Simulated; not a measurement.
Pb I, 82 electrons, occupied as [Hg] 6p2 (the NIST ground configuration). Calculated with a radial shooting solver on a logarithmic mesh with Libxc functionals: Dirac Kohn-Sham, BLYP, spin-unpolarised, spherical densities, finite nucleus; open shells are shared between the two j in proportion to 2j + 1; Fermi nuclear charge, rms radius 5.5012 fm.

X-ray form factor f0, the Fourier transform of the density (f0(0) = 82):

| sin(theta)/lambda (1/angstrom) | f0 (electrons) |
|---|---|
| 0.05 | 80.700 |
| 0.1 | 77.521 |
| 0.15 | 73.585 |
| 0.2 | 69.498 |
| 0.25 | 65.499 |
| 0.3 | 61.690 |
| 0.4 | 54.807 |
| 0.5 | 48.965 |
| 0.6 | 44.061 |
| 0.8 | 36.295 |
| 1 | 30.232 |
| 1.25 | 24.309 |
| 1.5 | 20.063 |
| 2 | 15.332 |

Cost: the run behind this needed 0.23 s of wall time on one thread (processor not recorded).
